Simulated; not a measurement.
## Molecular dynamics of Si₁₆Ge

The input (input.yaml):

```yaml
accuracy: low
crystal:
  lattice:
    - [0.0, 5.43, 5.43]
    - [5.43, 0.0, 5.43]
    - [5.43, 5.43, 0.0]
  atoms:
    - { symbol: Si, position: [0.00360794, 0.00366435, 0.00419344] }
    - { symbol: Si, position: [0.12674789, 0.12580711, 0.12271169] }
    - { symbol: Si, position: [0.00430832, 0.00445158, 0.48656371] }
    - { symbol: Si, position: [0.12953491, 0.12963684, 0.62037489] }
    - { symbol: Si, position: [0.00331134, 0.48959165, 0.00370082] }
    - { symbol: Si, position: [0.12911717, 0.62074256, 0.12949249] }
    - { symbol: Si, position: [-0.00237192, 0.50085318, 0.5006876] }
    - { symbol: Si, position: [0.1294176, 0.6205663, 0.62039068] }
    - { symbol: Si, position: [0.49052422, 0.00306633, 0.00331422] }
    - { symbol: Si, position: [0.62091082, 0.12905584, 0.12932914] }
    - { symbol: Si, position: [0.50078171, -0.00207502, 0.50055699] }
    - { symbol: Si, position: [0.62069295, 0.12939889, 0.62040329] }
    - { symbol: Si, position: [0.50046349, 0.50040382, -0.00116781] }
    - { symbol: Si, position: [0.62102449, 0.62091277, 0.12911483] }
    - { symbol: Si, position: [0.50069211, 0.50066858, 0.50038584] }
    - { symbol: Si, position: [0.6245463, 0.62480318, 0.62556638] }
    - { symbol: Ge, position: [0.87782568, 0.87637645, 0.87114989] }
basis:
  ecutwfc: 420.0
kpoints:
  mp_grid: { grid: [2, 2, 2] }
hamiltonian:
  xc: pbesol
  pseudopotentials: { kind: paw, paw: { folder: soft_1 } }
scf:
  occupations: { method: fermi_dirac, width: 0.05 }
  lower_state_search: "off"
md:
  timestep: 2
  n_steps: 150
  ensemble: nvt_langevin
  temperature: 1500.0
  initial_velocities: maxwell_boltzmann
  seed: 768926
  friction: 0.01
```

Launched with:

```bash
$ dft run input.yaml --threads 1 --pin off --max-ram 3072MiB --backend cpu --events-out ev --progress --plain --runs-dir out
```

It starts from a partly relaxed structure (largest force component 0.06 eV/Å).

Output, in part (step lines):

```
md step     0: t =     0.00 fs  T =  1411.8 K  F+E_penalty+E_count = -14193.33006658 eV  E_kin = 3.102240 eV  (9 SCF iters)
md step     1: t =     2.00 fs  T =  1337.0 K  F+E_penalty+E_count = -14193.29099319 eV  E_kin = 2.937885 eV  (7 SCF iters)
md step     2: t =     4.00 fs  T =  1553.7 K  F+E_penalty+E_count = -14193.17439583 eV  E_kin = 3.414128 eV  (7 SCF iters)
md step     3: t =     6.00 fs  T =  1503.4 K  F+E_penalty+E_count = -14192.98048826 eV  E_kin = 3.303696 eV  (8 SCF iters)
md step     4: t =     8.00 fs  T =  1439.2 K  F+E_penalty+E_count = -14192.73262231 eV  E_kin = 3.162615 eV  (8 SCF iters)
md step     5: t =    10.00 fs  T =  1396.1 K  F+E_penalty+E_count = -14192.44686773 eV  E_kin = 3.067748 eV  (6 SCF iters)
md step     6: t =    12.00 fs  T =  1274.7 K  F+E_penalty+E_count = -14192.15715131 eV  E_kin = 2.800958 eV  (6 SCF iters)
md step     7: t =    14.00 fs  T =  1146.8 K  F+E_penalty+E_count = -14191.90389293 eV  E_kin = 2.519922 eV  (5 SCF iters)
[... lines left out ...]
md step   150: t =   300.00 fs  T =  1249.8 K  F+E_penalty+E_count = -14190.28436524 eV  E_kin = 2.746308 eV  (8 SCF iters)
```

The steps, from the saved trajectory:

| time (fs) | T (K) | potential energy less start (eV) |
| --- | --- | --- |
| 0.0 | 1412 | 0.000 |
| 10.0 | 1396 | 0.883 |
| 20.0 | 931 | 1.869 |
| 30.0 | 1010 | 1.787 |
| 40.0 | 1062 | 1.776 |
| 50.0 | 994 | 1.856 |
| 60.0 | 920 | 2.164 |
| 70.0 | 715 | 2.574 |
| 80.0 | 618 | 2.895 |
| 90.0 | 998 | 2.749 |
| 100.0 | 1174 | 2.687 |
| 110.0 | 1160 | 3.053 |
| 120.0 | 1111 | 3.249 |
| 130.0 | 928 | 3.136 |
| 140.0 | 1047 | 2.637 |
| 150.0 | 924 | 2.639 |
| 160.0 | 1110 | 2.498 |
| 170.0 | 1078 | 2.575 |
| 180.0 | 725 | 2.748 |
| 190.0 | 1021 | 2.544 |
| 200.0 | 1380 | 2.402 |
| 210.0 | 1523 | 2.488 |
| 220.0 | 1498 | 2.587 |
| 230.0 | 1009 | 2.686 |
| 240.0 | 1437 | 2.345 |
| 250.0 | 1356 | 2.504 |
| 260.0 | 1218 | 3.192 |
| 270.0 | 1170 | 3.054 |
| 280.0 | 1172 | 3.348 |
| 290.0 | 1112 | 3.221 |
| 300.0 | 1250 | 3.046 |

All steps were run. The mean temperature of the second half is 20 % below the set value. A run of 0.3 ps of so small a system gives no equilibrium averages. Limits of this set-up: coarse k mesh, PAW files made for another functional, low accuracy level.

Mean squared displacements from the first frame to the last, about the centre of mass: Si 0.37 Å², Ge 0.47 Å².

Last frame:

```xyz
17
Lattice="0.0000 5.4300 5.4300 5.4300 0.0000 5.4300 5.4300 5.4300 0.0000" Properties=species:S:1:pos:R:3
Si -0.535 0.185 0.332
Si 0.830 1.703 1.082
Si 2.346 2.926 -0.281
Si 3.491 4.097 1.543
Si 2.833 0.471 2.340
Si 4.077 1.565 3.906
Si 5.367 2.847 2.489
Si 6.581 4.733 3.344
Si 0.835 2.218 3.312
Si 1.234 4.663 4.715
Si 2.702 5.726 3.181
Si 4.244 6.933 4.353
Si 2.723 3.054 5.472
Si 4.477 4.140 6.745
Si 5.968 5.115 5.566
Si 6.987 6.848 6.904
Ge 9.466 9.245 8.900
```

Time of the run: 17 min on 1 thread of Arm Neoverse V1, on a shared host, peak memory 0.69 GiB.
